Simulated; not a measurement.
Reactions of CH7BOSi (`OBC[SiH3]`).

Program: an electronic-structure code. Geometries: PBE0-D4/def2-TZVP. ΔE: electronic, gas phase. CBS: MP2 limit from def2 TZ/QZ plus the TZ coupled-cluster correction, frozen cores. This one scheme is used for every species. DFT in def2-TZVPP. B3LYP here is the variant with VWN-RPA as its local correlation; programs differ in this. For As, Ga, Ge, Se outer-core shells are correlated without core-valence functions, which leaves a few kJ/mol of doubt a bond. Scalar relativity is left out up to krypton. One conformer a species, not always the lowest.

```json
{"reaction": "`OBC[SiH3]` + `[CH2]1[S][GeH2]1` → `[SiH3][GeH]1[CH2][S]1` + `CBO`", "B3LYP-D4 (kJ/mol)": "-26", "PBE0-D4 (kJ/mol)": "-27", "CCSD/CBS(def2) (kJ/mol)": "-22"}
{"reaction": "`OBC[SiH3]` + `BC#CC` → `BC#CBO` + `CC[SiH3]`", "B3LYP-D4 (kJ/mol)": "-2", "PBE0-D4 (kJ/mol)": "4", "CCSD/CBS(def2) (kJ/mol)": "0"}
{"reaction": "`OBC[SiH3]` + `C=C` → `C=CBC[SiH3]` + H₂O", "B3LYP-D4 (kJ/mol)": "121", "PBE0-D4 (kJ/mol)": "117", "CCSD/CBS(def2) (kJ/mol)": "118"}
{"reaction": "`OBC[SiH3]` + `C=[CH][GaH][GeH3]` → `O[BH][GaH][GeH3]` + `C=CC[SiH3]`", "B3LYP-D4 (kJ/mol)": "71", "PBE0-D4 (kJ/mol)": "69", "CCSD/CBS(def2) (kJ/mol)": "76"}
{"reaction": "`OBC[SiH3]` + `N[SiH2]S` → `[SiH3]N[SiH2]S` + `CBO`", "B3LYP-D4 (kJ/mol)": "-53", "PBE0-D4 (kJ/mol)": "-46", "CCSD/CBS(def2) (kJ/mol)": "-52"}
{"reaction": "`OBC[SiH3]` + `C#C[SeH]` → `C#C[Se][SiH3]` + `CBO`", "B3LYP-D4 (kJ/mol)": "-58", "PBE0-D4 (kJ/mol)": "-58", "CCSD/CBS(def2) (kJ/mol)": "-58"}
{"reaction": "`OBC[SiH3]` + `CBN[SiH3]` → `CBN([SiH3])[SiH3]` + `CBO`", "B3LYP-D4 (kJ/mol)": "-31", "PBE0-D4 (kJ/mol)": "-26", "CCSD/CBS(def2) (kJ/mol)": "-31"}
{"reaction": "`OBC[SiH3]` + `[CH3][Al]([SiH3])[SiH3]` → `O[BH][Al]([SiH3])[SiH3]` + `CC[SiH3]`", "B3LYP-D4 (kJ/mol)": "104", "PBE0-D4 (kJ/mol)": "102", "CCSD/CBS(def2) (kJ/mol)": "105"}
{"reaction": "`OBC[SiH3]` + `CNC[AsH2]` → `[SiH3]CB[AsH2]` + `CNCO`", "B3LYP-D4 (kJ/mol)": "148", "PBE0-D4 (kJ/mol)": "141", "CCSD/CBS(def2) (kJ/mol)": "147"}
{"reaction": "`OBC[SiH3]` → `CB[SiH2]O`", "B3LYP-D4 (kJ/mol)": "94", "PBE0-D4 (kJ/mol)": "95", "CCSD/CBS(def2) (kJ/mol)": "92"}
```

Task: Give the CCSD(T)/CBS values in the same order. (Estimate.)

Result: the program gave: -23, 0, 116, 77, -52, -58, -32, 105, 147, 94 kJ/mol.

Largest T1 diagnostic: 0.016, for `BC#CBO`.

Wall times of runs on species here (3 to 15 atoms): PBE0-D4/def2-TZVPP single point (25 runs), 0.2 to 9.5 s each on 2 to 4 threads, plus one NVIDIA H100 GPU for 2 of the runs; B3LYP-D4/def2-TZVPP single point (25 runs), 0.25 to 9.5 s each on 2 to 4 threads, plus one NVIDIA H100 GPU for 2 of the runs; CCSD(T)/def2-TZVPP single point (25 runs), 0.3 s to 7.4 min each on 2 to 4 threads, plus one NVIDIA H100 GPU for 2 of the runs; PBE0-D4/def2-TZVP vibrational analysis (20 runs), 0.8 s to 3.5 min each on 2 to 4 threads, plus one NVIDIA H100 GPU for 2 of the runs. They ran on various AMD EPYC, Arm Neoverse and Intel Xeon processors (where recorded). Some hosts and some GPUs were shared, and the program was a development build.
